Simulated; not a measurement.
Values are calculated unless marked as measured or tabulated.
Exchange energies: the exact (Fock) value of the Kohn-Sham orbitals and density-functional approximations, in hartree. Species: N4+ [He] 2s1; Mc [Rn] 5f14 6d10 7s2 7p3; Bi3+ [Hg]. Code: a radial shooting solver on a logarithmic mesh with Libxc functionals. Model: non-relativistic Kohn-Sham, PBE, spin-polarised, spherical densities, point nucleus. Every spin shell is full or empty, so the densities are truly spherical. Functionals are evaluated on that one density, not self-consistently.

| functional | N4+ | Mc | Bi3+ |
|---|---|---|---|
| exact | -4.66478 | -620.459 | -365.365 |
| LDA | -4.0450 | -600.25 | -351.64 |
| RPBE | -4.6787 | -618.75 | -364.50 |
| PW91 | -4.6188 | -620.43 | -365.48 |
| PW86 | -4.6846 | -617.13 | -363.85 |
| OPTX | -4.6572 | -634.51 | -372.41 |
| AM05 | -4.1808 | -601.10 | -352.35 |
| B86b | -4.6462 | -620.04 | -365.31 |
| TPSS | -4.6818 | -617.13 | -363.73 |
| revTPSS | -4.6757 | -614.86 | -362.04 |
| SCAN | -4.6587 | -619.99 | -365.51 |
| r2SCAN | -4.6565 | -618.66 | -364.66 |
| TASK | -4.5902 | -610.47 | -358.81 |
| MVS | -4.6521 | -620.40 | -365.61 |

Timing: 3 timed runs behind this took 0.07 to 0.35 s of wall time each, on one thread (processor not recorded).
